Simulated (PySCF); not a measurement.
Molecule: SMILES C#CBP, C$_{2}$H$_{4}$BP.

Numbering as in the mapped SMILES `[CH:1]#[C:2][BH:3][PH2:4]`. Each H is labelled by its parent atom.

Geometry PBE0-D3(BJ)/def2-SVP throughout; GIAO in PySCF, gas phase, one conformer, non-relativistic; equivalent atoms averaged; functional PBE0.

Question: How do the shifts δ (against TMS, BF3·OEt2, H3PO4 at the same level) depend on the basis set? (ppm; last column core-seconds on shared hosts with different chips, so compare them loosely)

Answer: 
| basis set | functions | C1 | C2 | B3 | P4 | H(B3) | H(C1) | H(P4) | core-s |
| --- | --- | --- | --- | --- | --- | --- | --- | --- | --- |
| pcSseg-0 | 48 | 151.1 | 99.8 | 76.3 | -223.4 | 8.18 | 5.55 | 3.51 | 5.3 |
| 6-31G* | 68 | 130.6 | 83.2 | 69.9 | -116.3 | 7.68 | 5.40 | 3.62 | 7.3 |
| cc-pVDZ | 80 | 134.9 | 87.8 | 73.2 | -122.6 | 7.75 | 5.65 | 3.52 | 8.6 |
| def2-SVP | 80 | 134.9 | 86.9 | 73.1 | -129.5 | 7.70 | 5.53 | 3.50 | 7.6 |
| pcSseg-1 | 95 | 144.4 | 95.2 | 73.9 | -144.4 | 7.61 | 5.70 | 3.64 | 4.6 |
| aug-cc-pVDZ | 132 | 130.7 | 87.3 | 68.9 | -144.0 | 7.94 | 5.71 | 3.70 | 16 |
| 6-311+G(2d,p) | 140 | 140.9 | 93.9 | 72.2 | -150.7 | 7.81 | 5.63 | 3.82 | 16 |
| def2-TZVP | 154 | 141.4 | 94.2 | 73.8 | -153.1 | 7.82 | 5.62 | 3.81 | 19 |
| cc-pVTZ | 180 | 141.3 | 94.3 | 72.2 | -148.7 | 7.67 | 5.60 | 3.66 | 23 |
| IGLO-III | 189 | 144.5 | 95.9 | 77.4 | -148.2 | 7.77 | 5.64 | 3.76 | 23 |

Question: Which nucleus moves most, in ppm?

Answer: P4 (phosphorus bonded to B, 2 H): from -223.4 ppm with pcSseg-0 to -116.3 ppm with 6-31G*. The smallest spread is 0.31 ppm, at H(C1). Proton shifts span only some 12 ppm, so a few tenths of a ppm matter as much there as several ppm in carbon.

Question: Taking the largest basis, IGLO-III (189 functions), as the yardstick, rank the others by their worst heavy-atom deviation.

Answer: pcSseg-1 3.8 ppm (95 functions), def2-TZVP 4.8 ppm (154 functions), 6-311+G(2d,p) 5.1 ppm (140 functions), cc-pVTZ 5.1 ppm (180 functions), aug-cc-pVDZ 13.9 ppm (132 functions), def2-SVP 18.8 ppm (80 functions), cc-pVDZ 25.6 ppm (80 functions), 6-31G* 32.0 ppm (68 functions), pcSseg-0 75.1 ppm (48 functions).

A small basis that lands close on one nucleus may do so by chance; judge by the trend and by all nuclei.

Hardware for the timed runs behind this: one thread of Arm Neoverse N1 (where recorded). Some machines were shared with other jobs.
